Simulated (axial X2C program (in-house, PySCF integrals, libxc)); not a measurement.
**Spin–orbit effects down a group: molecules with H, MP2**

All values come from calculations with an axial X2C code built on PySCF integrals, spin-free (one-electron X2C) or two-component (2c: spin–orbit coupling with atomic mean-field Coulomb and Gaunt terms, which also bring small scalar terms), in Dyall basis sets with cores contracted in-house; open shells are unrestricted.

Basis sets: At dyall-v3z, Cl dyall-av3z, F dyall-av3z, H dyall-v3z, I dyall-cv3z, Ts dyall-cv3z. Frozen shells (counts by l): HF F 1s, H none, 8 electrons correlated; HCl Cl 2s1p, H none, 8 electrons correlated; HI I 4s3p2d, H none, 8 electrons correlated; HAt At 5s4p2d1f, H none, 18 electrons correlated; TsH Ts 6s5p3d2f, H none, 18 electrons correlated. Where the outer core of a metal is frozen, bonds come out longer and ionisation energies lower. Frozen cores can differ along the series, which adds to the trend.

```json
{"molecule": "HF", "spin-free state": "M_S = 0, Λ = 0", "Re (Å)": "0.922", "ωe (cm⁻¹)": "4110.7", "De (eV)": "6.19", "2c state": "Ω = 0", "Re 2c (Å)": "0.922", "ωe 2c (cm⁻¹)": "4110.8", "De 2c (eV)": "6.19"}
{"molecule": "HCl", "spin-free state": "M_S = 0, Λ = 0", "Re (Å)": "1.275", "ωe (cm⁻¹)": "3042.7", "De (eV)": "4.55", "2c state": "Ω = 0", "Re 2c (Å)": "1.275", "ωe 2c (cm⁻¹)": "3042.0", "De 2c (eV)": "4.51"}
{"molecule": "HI", "spin-free state": "M_S = 0, Λ = 0", "Re (Å)": "1.603", "ωe (cm⁻¹)": "2395.3", "De (eV)": "3.30", "2c state": "Ω = 0", "Re 2c (Å)": "1.606", "ωe 2c (cm⁻¹)": "2376.3", "De 2c (eV)": "3.03"}
{"molecule": "HAt", "spin-free state": "M_S = 0, Λ = 0", "Re (Å)": "1.679", "ωe (cm⁻¹)": "2246.2", "De (eV)": "3.05", "2c state": "Ω = 0", "Re 2c (Å)": "1.704", "ωe 2c (cm⁻¹)": "2104.8", "De 2c (eV)": "2.33"}
{"molecule": "TsH", "spin-free state": "M_S = 0, Λ = 0", "Re (Å)": "1.785", "ωe (cm⁻¹)": "2090.6", "De (eV)": "2.76", "2c state": "Ω = 0", "Re 2c (Å)": "1.918", "ωe 2c (cm⁻¹)": "1652.3", "De 2c (eV)": "1.64"}
```

Question: Work out the shifts from the spin-free to the two-component result.

Answer: 

```
molecule  2c state  ΔRe (Å)  Δωe (cm⁻¹)  ΔDe (eV)
      HF     Ω = 0    0.000         0.1      0.00
     HCl     Ω = 0    0.000        -0.7     -0.04
      HI     Ω = 0    0.003       -19.0     -0.27
     HAt     Ω = 0    0.025      -141.4     -0.72
     TsH     Ω = 0    0.133      -438.3     -1.12
```

Shifts of one unit in the last digit are rounding.

Each entry is the lowest single determinant of a limited PBE0 search at one distance. De goes to single-determinant-based atoms at the same level (for ions the charge split of lowest energy) and is withheld (n/a) where an atom does not fit its ground term or J level. Main or longest-lived isotopes.

Time and hardware: 10 timed runs behind this (inputs of 2 atoms) took 0.39 to 7.1 s of wall time each (median 1.7 s), on one thread of various Arm Neoverse and Intel Xeon processors (where recorded). Some hosts were shared with other jobs, which can slow a run.
